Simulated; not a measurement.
Md60+, 41 electrons, occupied as [Kr] 4d5. Method: non-relativistic Kohn-Sham, TPSS, spin-polarised, spherical densities, point nucleus; open shells are filled with parallel spins first (spin-orbit coupling, left out, can overturn this in heavy ions); meta-GGA in the generalised Kohn-Sham scheme; relativity is left out, which matters for an element this heavy; computed with a radial shooting solver on a logarithmic mesh with Libxc functionals.

Unscreened Slater integrals over Kohn-Sham orbitals (hartree). They are taken over the spin-up orbitals.

\begin{tabular}{lr}
integral & value \\ \hline
F0(4d,4d) & 3.2529 \\
F2(4d,4d) & 1.6599 \\
F4(4d,4d) & 1.1346 \\
F0(4d,4p) & 3.1657 \\
F2(4d,4p) & 1.6126 \\
G1(4d,4p) & 1.9223 \\
G3(4d,4p) & 1.2540 \\
F0(4d,4s) & 3.1338 \\
G2(4d,4s) & 1.4490 \\
F0(4d,3d) & 4.1367 \\
F2(4d,3d) & 1.2724 \\
F4(4d,3d) & 0.64727 \\
G0(4d,3d) & 0.39048 \\
G2(4d,3d) & 0.51062 \\
G4(4d,3d) & 0.40748 \\
F0(4p,4p) & 3.0986 \\
F2(4p,4p) & 1.6139 \\
F0(4p,4s) & 3.0695 \\
G1(4p,4s) & 2.0518 \\
F0(4p,3d) & 3.9355 \\
F2(4p,3d) & 1.1278 \\
G1(4p,3d) & 0.36151 \\
G3(4p,3d) & 0.36645 \\
F0(4s,4s) & 3.0438 \\
F0(4s,3d) & 3.8574 \\
G2(4s,3d) & 0.33873 \\
F0(3d,3d) & 7.3092 \\
F2(3d,3d) & 3.7827 \\
F4(3d,3d) & 2.4478 \\
\end{tabular}

Derived for the open shells (J is the average intra-shell exchange parameter used in DFT+U). 4d: Racah B = F2/49 - 5 F4/441 = 0.02101 hartree, C = 35 F4/441 = 0.09005 hartree, C/B = 4.29, F4/F2 = 0.684, J = (F2 + F4)/14 = 0.1996 hartree.

Run time: the run behind this took 0.13 s of wall time on one thread (processor not recorded).
